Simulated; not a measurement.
The numbers below are computed, except where a source is named.
Species: S4+. Configuration: [He] 2s1 2p6 3s2 3d1 (not the ground configuration).

Level of theory: scalar-relativistic Kohn-Sham, XLYP, spin-polarised, spherical densities, finite nucleus; open shells are filled with parallel spins first; Fermi nuclear charge, rms radius 3.2611 fm (a radial shooting solver on a logarithmic mesh with Libxc functionals).

Energy parts (hartree):
| part | energy |
|---|---|
| total | -386.22756 |
| kinetic | 387.80717 |
| electron-nucleus | -888.66084 |
| Hartree | 137.76911 |
| exchange-correlation | -23.14300 |

Orbitals (lengths in bohr, moments of r in powers of bohr; r(90%) holds 90 % of the orbital's charge):
[
 {"orbital": "1s up", "occ.": "1", "eigenvalue (hartree)": "-92.15717", "<r>": "0.09675", "r(90%)": "0.173", "<r^2>": "0.01260", "<1/r>": "15.68"},
 {"orbital": "1s down", "occ.": "1", "eigenvalue (hartree)": "-92.07606", "<r>": "0.09678", "r(90%)": "0.173", "<r^2>": "0.01260", "<1/r>": "15.67"},
 {"orbital": "2s up", "occ.": "1", "eigenvalue (hartree)": "-10.89367", "<r>": "0.4673", "r(90%)": "0.729", "<r^2>": "0.2588", "<1/r>": "3.143"},
 {"orbital": "2p up", "occ.": "3", "eigenvalue (hartree)": "-8.92668", "<r>": "0.4262", "r(90%)": "0.705", "<r^2>": "0.2253", "<1/r>": "3.046"},
 {"orbital": "2p down", "occ.": "3", "eigenvalue (hartree)": "-8.77896", "<r>": "0.4269", "r(90%)": "0.707", "<r^2>": "0.2263", "<1/r>": "3.046"},
 {"orbital": "3s up", "occ.": "1", "eigenvalue (hartree)": "-2.66246", "<r>": "1.391", "r(90%)": "2.05", "<r^2>": "2.207", "<1/r>": "1.006"},
 {"orbital": "3s down", "occ.": "1", "eigenvalue (hartree)": "-2.59115", "<r>": "1.400", "r(90%)": "2.07", "<r^2>": "2.240", "<1/r>": "1.001"},
 {"orbital": "3d up", "occ.": "1", "eigenvalue (hartree)": "-1.52063", "<r>": "1.589", "r(90%)": "2.49", "<r^2>": "2.977", "<1/r>": "0.7648"}
]

The highest occupied level is 3d up at -41.378 eV. Summed over all electrons, <r^2> = 9.062 bohr^2, which gives a Langevin (diamagnetic) susceptibility term of -7.18 x 10^-6 cm^3/mol. The spin density at the nucleus is 110.9 e/bohr^3 (1s 1.4, 2s 109.4, 3s 0.1). The electron density at the nucleus is 2877 e/bohr^3 (large components only).

Empty levels of this run are not shown, since the potential may be unsettled where no density lies.

The run behind this took 0.21 s of wall time on one thread of AMD EPYC 7R43. The host was shared, so the time is rough.
